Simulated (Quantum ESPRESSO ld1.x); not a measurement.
Input file for ld1.x (Quantum ESPRESSO 7.5):

```
 &input
    zed=97.0,
    iswitch=1,
    rel=1,
    lsd=1,
    dft='SLA-NOC',
    config='[Rn] 5f8 7s0 6d0',
    verbosity='high',
    prefix='ld1',
    max_out_wfc=37,
    file_charge='ld1.rho',
 /
```

Command: `OMP_NUM_THREADS=1 ld1.x < ld1.in > ld1.out`

It prints (banner and zero overlaps left out):

```
     Program LD1 v.7.5 starts

     --------------------------- All-electron run ----------------------------

     scalar relativistic calculation

     atomic number is 97.00
     dft =SLA-NOC   lsd =1 sic =0 latt =0  beta=0.20 tr2=1.0E-14
     Exchange-correlation= SLA-NOC
                           (   1   0   0   0   0   0   0)
     mesh =2149 r(mesh) = 100.41273 a.u. xmin = -8.00 dx = 0.00800
     1 Ry =  13.60569312 eV, c = 137.03599908

     n l     nl                  e(Ry)          e(Ha)          e(eV)
     1 0     1S 1( 1.00)   -9723.939215477   -4861.969607738-132300.9329124
     2 0     2S 1( 1.00)   -1857.504353974    -928.752176987 -25272.6342148
     2 1     2P 1( 3.00)   -1511.208101591    -755.604050796 -20561.0336752
     3 0     3S 1( 1.00)    -478.298679232    -239.149339616  -6507.5850508
     3 1     3P 1( 3.00)    -383.483268253    -191.741634126  -5217.5556657
     4 0     4S 1( 1.00)    -126.967676723     -63.483838362  -1727.4832460
     4 1     4P 1( 3.00)     -96.095103194     -48.047551597  -1307.4404847
     3 2     3D 1( 5.00)    -308.333964765    -154.166982382  -4195.0973040
     5 0     5S 1( 1.00)     -30.473596896     -15.236798448   -414.6144077
     5 1     5P 1( 3.00)     -20.674576478     -10.337288239   -281.2919430
     4 2     4D 1( 5.00)     -67.529803685     -33.764901842   -918.7897856
     6 0     6S 1( 1.00)      -6.073829505      -3.036914753    -82.6386603
     5 2     5D 1( 5.00)     -11.061986338      -5.530993169   -150.5059914
     4 3     4F 1( 7.00)     -38.078986140     -19.039493070   -518.0909999
     6 1     6P 1( 3.00)      -3.705717845      -1.852858923    -50.4188598
     5 3     5F 1( 7.00)      -2.345544368      -1.172772184    -31.9127569
     7 0     7S 1( 0.00)      -1.696330527      -0.848165263    -23.0797526
     6 2     6D 1( 0.00)      -1.676197544      -0.838098772    -22.8058294
     1 0     1S 2( 1.00)   -9723.939440686   -4861.969720343-132300.9359765
     2 0     2S 2( 1.00)   -1857.501235856    -928.750617928 -25272.5917906
     2 1     2P 2( 3.00)   -1511.205129158    -755.602564579 -20560.9932332
     3 0     3S 2( 1.00)    -478.242723693    -239.121361846  -6506.8237369
     3 1     3P 2( 3.00)    -383.424790975    -191.712395488  -5216.7600418
     4 0     4S 2( 1.00)    -126.925718938     -63.462859469  -1726.9123813
     4 1     4P 2( 3.00)     -96.055952114     -48.027976057  -1306.9078071
     3 2     3D 2( 5.00)    -308.286533654    -154.143266827  -4194.4519708
     5 0     5S 2( 1.00)     -30.280684221     -15.140342110   -411.9896971
     5 1     5P 2( 3.00)     -20.432491073     -10.216245537   -277.9982033
     4 2     4D 2( 5.00)     -67.486458546     -33.743229273   -918.2000449
     6 0     6S 2( 1.00)      -5.806602764      -2.903301382    -79.0028553
     5 2     5D 2( 5.00)     -10.779273771      -5.389636886   -146.6594910
     4 3     4F 2( 7.00)     -38.018674920     -19.009337460   -517.2704239
     6 1     6P 2( 3.00)      -3.505229593      -1.752614797    -47.6910782
     5 3     5F 2( 1.00)      -2.065374648      -1.032687324    -28.1008536
     7 0     7S 2( 0.00)      -1.639571959      -0.819785980    -22.3075129
     6 2     6D 2( 0.00)      -1.577618870      -0.788809435    -21.4645982

     final scf error:  1.1E-15 reached in  30 iterations

     Etot =  -64100.215404 Ry,  -32050.107702 Ha, -872127.859911 eV
     Total magnetization:    6.00 Bohr mag.

     Ekin =   77420.822462 Ry,   38710.411231 Ha, 1053363.951743 eV
     Encl = -164009.153407 Ry,  -82004.576703 Ha,-2231458.210613 eV
     Eh   =   23475.441205 Ry,   11737.720603 Ha,  319399.648969 eV
     Exc  =    -987.325665 Ry,    -493.662832 Ha,  -13433.250010 eV
```

Run on one thread of a shared host, so times are rough (Intel(R) Xeon(R) Processor @ 2.60GHz): 1.1 s of CPU time, 1.2 s wall, 30 iterations on 2149 mesh points.
